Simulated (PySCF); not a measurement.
Input for PySCF:
```python
from pyscf import gto, scf, dft

mol = gto.M(
    atom='''
Ge    0.000000    0.000000    0.000000
''',
    basis='def2-sv(p)',
    charge=0,
    spin=2,
    verbose=4,
)

mf = dft.ROKS(mol)
mf.xc = 'b3lyp'
mf.kernel()
```

Question: What does this run give for the total energy, <S^2>?

Answer: 
```
Item                    Value
------------  ---------------
total energy  -2076.703169 Ha
<S^2>                   2.000
```

These values belong to the state on which the SCF converged, which isn't shown to be the lowest.
